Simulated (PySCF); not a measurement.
Estimate the missing entries of this data sheet.

Compound: C2H7OSSi (doublet state).
Geometry (GFN2-xTB, Å), atoms numbered from 1 in this order:
```xyz
12
C2H7OSSi angstrom
Si     2.209    0.559    0.696
O      0.727    0.404    0.021
C     -0.072   -0.720   -0.145
C     -1.528   -0.301   -0.271
S     -2.151    0.404    1.292
H      3.196   -0.286    0.034
H      2.335    1.999    0.612
H      0.043   -1.407    0.702
H      0.229   -1.251   -1.060
H     -2.159   -1.162   -0.487
H     -1.644    0.449   -1.054
H     -1.185    1.313    1.398
```

```csv
property,level,value
point group of the GFN2-xTB geometry,GFN2-xTB,?
"rotational constants A, B, C of the GFN2-xTB geometry",GFN2-xTB,"7.286, 1.409, 1.239 GHz"
isotropic g value,"unrestricted B3LYP/pcH-1, mean-field spin–orbit",?
spin squared ⟨S²⟩,unrestricted B3LYP/pcH-1,?
largest isotropic hyperfine couplings (means over sets of like nuclei),"unrestricted B3LYP/pcH-1, mean-field spin–orbit",?
```

Gas-phase values; electronic properties from PySCF, density fitting. The structure is a single GFN2-xTB conformer in the gas phase; no vibrational or solvent corrections. Hyperfine couplings depend on the geometry, which wasn't re-optimised at a DFT level. Couplings of like nuclei are plain means over topologically equivalent atoms, as if these changed places fast (by rotation of a methyl-like group, say); in this geometry the members of some sets differ.

Problem. What are the largest isotropic hyperfine couplings (means over sets of like nuclei)?

Solution. 29Si -509.9 (Si1), 1H +93.1 (H6/H7), 17O -12.7 (O2), 1H +6.4 (H8/H9), 13C -0.5 (C4) MHz.

Problem. The isotropic g value?

Solution. 2.00268.

Problem. Give the spin squared ⟨S²⟩.

Solution. 0.751.

Problem. Give the point group of the GFN2-xTB geometry.

Solution. C1.

The rotational constants make it an asymmetric top with κ = (2B − A − C)/(A − C) = -0.94, nearer the prolate limit (−1). At 9.50 GHz, hν = g·μB·B₀ (B₀ the magnetic field) puts the centre of the isotropic spectrum, to first order, at 338.9 mT. ⟨S²⟩ is 0.001 above the pure-spin value S(S + 1) = 0.75. g_iso is shifted by about +360 ppm from the free-electron value 2.002319. With B = h/(8π²I), that is 505.379 GHz u Å² over I, the principal moments of inertia are 69.4, 358.6 and 408.0 u Å² (most abundant isotopes).

Time and hardware: the PySCF run behind this (12 atoms in its input) took 40 s on one thread of Arm Neoverse V1, with a peak memory of 0.79 GiB. The host was shared with other jobs, which can slow a run.
